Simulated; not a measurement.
All-electron atom: Lr46+ in [Kr] 4d10 4f11 (the NIST ground configuration).

All-electron calculation, Dirac Kohn-Sham, PBE, spin-unpolarised, spherical densities, finite nucleus; open shells fill j = l - 1/2 first; Fermi nuclear charge, rms radius 5.95 fm (estimated from 0.836 A^(1/3) + 0.57 fm). Program: a radial shooting solver on a logarithmic mesh with Libxc functionals.

Energy parts (Ry):
| part | energy |
|---|---|
| total | -72934.4978 |
| kinetic | 96618.7324 |
| electron-nucleus | -186612.8917 |
| Hartree | 18092.3188 |
| exchange-correlation | -1032.6573 |

Orbitals (lengths in bohr, moments of r in powers of bohr; <r^-3> diverges for s and p1/2):
1s1/2: occ. 2; eigenvalue (Ry) -11404.47; <1/r> 152.6; <r^4> 1.047e-07
2s1/2: occ. 2; eigenvalue (Ry) -2339.295; <1/r> 39.74; <r^4> 0.00001329
2p1/2: occ. 2; eigenvalue (Ry) -2273.751; <1/r> 39.89; <r^4> 7.254e-06
2p3/2: occ. 4; eigenvalue (Ry) -1771.218; <1/r> 26.02; <r^4> 0.00001715; <r^-3> 53770
3s1/2: occ. 2; eigenvalue (Ry) -710.3158; <1/r> 14.27; <r^4> 0.0004671
3p1/2: occ. 2; eigenvalue (Ry) -679.4850; <1/r> 14.21; <r^4> 0.0003848
3p3/2: occ. 4; eigenvalue (Ry) -559.4904; <1/r> 10.53; <r^4> 0.0007123; <r^-3> 14160
3d3/2: occ. 4; eigenvalue (Ry) -511.3654; <1/r> 10.42; <r^4> 0.0004351; <r^-3> 2550
3d5/2: occ. 6; eigenvalue (Ry) -488.7931; <1/r> 9.780; <r^4> 0.0005135; <r^-3> 1820
4s1/2: occ. 2; eigenvalue (Ry) -283.6557; <1/r> 6.263; <r^4> 0.008274
4p1/2: occ. 2; eigenvalue (Ry) -269.1221; <1/r> 6.174; <r^4> 0.008041
4p3/2: occ. 4; eigenvalue (Ry) -234.0982; <1/r> 4.921; <r^4> 0.01326; <r^-3> 4270
4d3/2: occ. 4; eigenvalue (Ry) -211.3933; <1/r> 4.772; <r^4> 0.01239; <r^-3> 752.6
4d5/2: occ. 6; eigenvalue (Ry) -205.0544; <1/r> 4.549; <r^4> 0.01402; <r^-3> 523.8
4f5/2: occ. 6; eigenvalue (Ry) -175.9032; <1/r> 4.350; <r^4> 0.01080; <r^-3> 142.6
4f7/2: occ. 5; eigenvalue (Ry) -174.0052; <1/r> 4.267; <r^4> 0.01141; <r^-3> 131.7

The highest occupied level is 4f7/2 at -2367.5 eV. For comparison, the ionisation energy in NIST's Atomic Spectra Database is 2290 eV (theoretical). In exact Kohn-Sham theory the highest level is minus the ionisation energy, but local and semilocal functionals leave it too shallow, through self-interaction and a potential that decays too fast; potentials with the right tail come closer.

Beside tabulated values, note that spin-unpolarised runs miss the spin-polarisation part of the exchange energy of open shells.

Time and hardware: the run behind this needed 0.12 s (wall time) on one thread (processor not recorded).
